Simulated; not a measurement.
Someone proposes this structure and relaxes it. [CH5S]+ (intended: SMILES C[SH2+]), torsions set: H3-C1-S2-H6 = -60 deg.

```xyz
7

C     -0.5457    -0.2259     0.4311
S      1.1585     0.0002    -0.1658
H     -1.1800     0.4797    -0.0994
H     -0.8574    -1.2387     0.1760
H     -0.6208    -0.0699     1.5025
H      0.9390    -0.2837    -1.4721
H      1.1064     1.3380    -0.3725
```
Charge +1, spin multiplicity 1.

Q: Does this structure survive relaxation with PBE/def2-TZVP, restricted, and what comes out?

A: After 6 energy evaluations the energy has fallen by 5.07 kJ/mol and the intended bonds are there. The end point (Cs): minimum. The set torsions now read -47°.

Final geometry:
```xyz
7

C     -0.5888    -0.2318     0.4002
S      1.1244    -0.0551    -0.1955
H     -1.2699     0.4050    -0.1721
H     -0.8346    -1.2960     0.2938
H     -0.5662     0.0411     1.4629
H      0.9189    -0.1695    -1.5403
H      1.2162     1.3059    -0.2491
```

Bonds are judged by distance (1.2 times the sum of covalent radii, 1.32 for bridging hydrogen, 1.5 where pieces are held stiffly; atoms across a flat four-ring of two O, N, S or halogen bridges, and doubly bridged s-block atoms, are not joined).
